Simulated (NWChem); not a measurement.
```csv
,SMILES,formula,geometry optimised at
A,[S]=[W]([F])(=[NH])[N](C)C,C2H7FN2SW,PBE0/def2-SVP
B,C(O[Si](O)(O)O)(C)C,C3H10O4Si,B3LYP/6-31G* (spherical d)
C,[O]=[Mo](=[S])([SH])[O][SiH3],MoSiH4S2O2,PBE0/def2-SVP
D,F[Si@H]1C[SiH2][C@@H]1[SiH3],C2H9FSi3,PBE0/def2-SVP
```

Task: Rank by dipole moment, lowest first, as NWChem gives it at B3LYP/def2-SVP; def2 core potentials past Kr. Flexible species stand in one conformer each, which need not be the lowest.

Result: B (0.46 D), D (1.29 D), C (2.78 D), A (4.06 D)
